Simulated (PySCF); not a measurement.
A mixed set of molecules.

All values: CAM-B3LYP/def2-SVPD (PySCF) at GFN2-xTB geometries, gas phase, one conformer each. Core orbitals are frozen in the response; Δα² is half the sum of the squared differences of the principal polarisabilities.

Question: Rank by dipole moment, highest first.
A. `[N:1]#[C:2][C:3]#[C:4][SiH2:5][CH2:6][SiH3:7]` with C4–Si5–C6–Si7 59°
B. `[CH:1]#[C:2][C@:3]1([CH2:4][F:5])[C@@H:6]2[CH2:7][C@H:8]12` with C2–C3–C4–F5 180°
C. `C#CC1=C[Si@@](F)(C#C)[SiH2]1`

Answer: A (4.84 D), C (1.88 D), B (0.75 D).

Question: Rank by polarisability anisotropy Δα, highest first.
A. `C(#C)C1=C[Si@@](F)(C#C)[SiH2]1`
B. `[CH:1]#[C:2][C@:3]1([CH2:4][F:5])[C@@H:6]2[CH2:7][C@H:8]12` with C2–C3–C4–F5 180°
C. `[OH:1][C@@H:2]1[CH2:3][CH2:4][SiH2:5][CH2:6]1` with H–O1–C2–C3 -53°, O1–C2–C3–C4 -62°, C2–C3–C4–Si5 -31°, C3–C4–Si5–C6 4°, C4–Si5–C6–C2 24°
D. `[N:1]#[C:2][C:3]#[C:4][SiH2:5][CH2:6][SiH3:7]` with C4–Si5–C6–Si7 59°

Answer: A (11.79 Å³), D (9.21 Å³), B (3.74 Å³), C (1.67 Å³).

All values together:

```tsv
SMILES	formula	μ (D)	HOMO (eV)	LUMO (eV)	α (Å³)	Δα (Å³)	electrons	α per electron (Å³)
C#C[C@]1(CF)[C@@H]2C[C@@H]21	C7H7F	0.75	-8.98	1.49	11.08	3.74	58	0.191
N#CC#C[SiH2]C[SiH3]	C4H7NSi2	4.84	-9.89	-0.67	15.87	9.21	66	0.241
O[C@@H]1CC[SiH2]C1	C4H10OSi	1.83	-9.29	0.99	11.18	1.67	56	0.200
C#CC1=C[Si@@](F)(C#C)[SiH2]1	C6H5FSi2	1.88	-8.81	-0.73	18.09	11.79	78	0.232
```

Conformers: `[CH:1]#[C:2][C@:3]1([CH2:4][F:5])[C@@H:6]2[CH2:7][C@H:8]12` with C2–C3–C4–F5 180°; `[N:1]#[C:2][C:3]#[C:4][SiH2:5][CH2:6][SiH3:7]` with C4–Si5–C6–Si7 59°; `[OH:1][C@@H:2]1[CH2:3][CH2:4][SiH2:5][CH2:6]1` with H–O1–C2–C3 -53°, O1–C2–C3–C4 -62°, C2–C3–C4–Si5 -31°, C3–C4–Si5–C6 4°, C4–Si5–C6–C2 24°.

Timing: 4 timed runs behind this (TDDFT CAM-B3LYP/def2-SVPD; inputs of 14 to 16 atoms) took 40 s to 2.1 min of wall time each, on one thread of Arm Neoverse N1 or Arm Neoverse V2. The hosts were shared, so the times are rough.
